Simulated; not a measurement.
**What each rung costs, and what it gives**

The pair of Li⁺ (SMILES [Li+], atom 1) and CHF$_{3}$ (SMILES FC(F)F, atoms 2–6), both closed shells, in one local arrangement (a lower one may exist), relaxed at PBE0-D4/def2-TZVP:

```
6
angstrom
Li 0.2243 -0.4346 -2.0082
F -0.6955 0.6650 -0.5881
C -0.0819 0.0836 0.4903
F 0.6291 -0.9311 -0.0950
F 0.7432 0.9298 1.0131
H -0.8191 -0.3128 1.1878
```

Interaction energies are counterpoise-corrected; the time is that of the whole pair.

Computed with an electronic-structure code (basis: as named in each row); correlated methods freeze the cores. The outer core shell of Li, Na, Mg and K is correlated. B3LYP uses VWN-RPA correlation. Extrapolation: Hartree–Fock as exp(−7.88 √X), correlation as X^−2.97.

Times are rough, for one single point on 4 threads of a shared host (Arm Neoverse V2).

The estimate by CCSD(T) at an estimated basis limit (MP2 extrapolated from triple and quadruple zeta, plus CCSD(T) − MP2 in triple zeta) is -21.40 kcal/mol.

```csv
method,basis,time (s),interaction energy (kcal/mol),method less estimate
HF,STO-3G,under 1,-29.89,-8.49
PBE-D4,STO-3G,under 1,-40.02,-18.62
SPW92,def2-SVP,under 1,-24.07,-2.67
PBE-D4,def2-SVP,under 1,-22.67,-1.27
B3LYP-D4,6-31G,under 1,-21.46,-0.06
PBE0-D4,def2-SVP,under 1,-22.29,-0.89
CCSD(T),def2-SVP,1,-20.60,0.80
PBE-D4,def2-TZVPPD,1,-21.42,-0.02
revPBE-D4,def2-TZVPPD,1,-20.40,1.00
BLYP-D4,def2-TZVPPD,1,-21.57,-0.16
PBE0-D4,def2-TZVPPD,1,-21.71,-0.31
B3LYP-D4,def2-TZVPPD,2,-22.06,-0.66
HSE06-D4,def2-TZVPPD,2,-21.70,-0.30
wB97M-V,def2-SVP,2,-22.53,-1.13
r2SCAN-D4,def2-TZVPPD,2,-20.48,0.92
B2PLYP,def2-TZVPPD,3,-21.67,-0.27
wB97X-V,def2-TZVPPD,4,-21.35,0.05
B97M-V,def2-TZVPPD,4,-20.91,0.49
wB97M-V,def2-TZVPPD,5,-21.60,-0.20
MP2,def2-QZVPPD,6,-21.12,0.28
CCSD(T),def2-TZVPPD,47,-20.54,0.86
```

T1 diagnostic: at most 0.013.
